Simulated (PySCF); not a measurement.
Bonds: W1-N2 2.162 Å, W1-C5 2.014 Å, W1-C7 2.066 Å, W1-C9 2.066 Å, W1-C11 2.065 Å, W1-C13 2.066 Å, N2-C3 1.155 Å, C5-O6 1.150 Å, C7-O8 1.145 Å, C9-O10 1.145 Å, C11-O12 1.145 Å, C13-O14 1.145 Å. C3 carries H4.

How the numbers were obtained: geometry: PBE0-D3(BJ)/def2-SVP, GIAO KT2/pcSseg-1 (def2-TZVP on W) shieldings, in PySCF 2.14 (gas phase, one averaged value for each set of equivalent atoms, scalar relativity only through the core potential, one computed conformer).

References, each an isolated molecule treated in the same way: TMS for 13C (σ = 183.22 ppm) and 1H (σ = 31.18 ppm); NH3 for 15N (σ = 264.30 ppm); 17O (σ = 330.66 ppm) vs H2O.

```
         atoms  nucleus  count  δ (ppm)
            C5      13C      1    193.4
            C3      13C      1        ?
O8/O10/O12/O14      17O      4    387.7
            H4       1H      1     3.94
            O6      17O      1    391.7
 C7/C9/C11/C13      13C      4        ?
            N2      15N      1    240.0
```

Task: Complete the table.

Result: 
- C7/C9/C11/C13: 189.0 ppm, carbon bonded to O, W
- C3: 106.7 ppm, carbon bonded to N, H

W is described by an effective core potential, so it has no shielding of its own here; spin–orbit effects on the atoms bonded to it, which can be large, are absent, and the values of these neighbours are rough. Shifts are as computed, not scaled to solution data. Of 1211 compounds with measured shifts, 218 miss one by over three times the rms of a fit or turn the order of signals round; such compounds aren't used in these exercises. Unscaled 17O shifts of doubly bonded oxygen tend to come out too high, by tens of ppm or more. Experimental scales use liquid or dissolved standards, which lie at an offset from isolated NH3 (liquid NH3: subtract about 20 ppm) and H2O (liquid H2O: subtract about 36 ppm). Unscaled 15N shifts of sp2 nitrogen come out 20 to 40 ppm too high even then.

Timing: the KT2/pcSseg-1 W:def2-TZVP NMR shielding run behind this (14 atoms in its input) needed 48 s (wall time) on one thread of AMD EPYC 9R45, with a peak memory of 1.4 GiB. The host was shared with other jobs, which can slow a run.
